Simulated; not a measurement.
Kinetic energies: the exact non-interacting value of the Kohn-Sham orbitals and orbital-free approximations, as 100 (|E| - |E exact|)/|E exact|, negative where the magnitude is too small. Species: As3+ [Ar] 3d10 4s2; Sb [Kr] 4d10 5s2 5p3. All-electron calculation, non-relativistic Kohn-Sham, exchange-only PBE, spin-polarised, spherical densities, point nucleus. Program: a radial shooting solver on a logarithmic mesh with Libxc functionals. Every spin shell is full or empty, so the densities are truly spherical. Functionals are evaluated on that one density, not self-consistently.

| functional | As3+ | Sb |
|---|---|---|
| exact (hartree) | 2231.98 | 6312.75 |
| Thomas-Fermi | -6.10 | -5.26 |
| TF + vW/9 | -0.79 | -0.67 |
| LC94 | -0.03 | +0.07 |
| APBEK | +0.06 | +0.13 |
| revAPBEK | +0.28 | +0.30 |
| Perdew 92 | -0.78 | -0.66 |
| PG1 | +17.86 | +14.95 |
| DePristo-Kress | -0.13 | -0.09 |

Of two timed runs behind this, the shorter took 0.13 s of wall time and the longer 0.16 s, on one thread (processor not recorded).
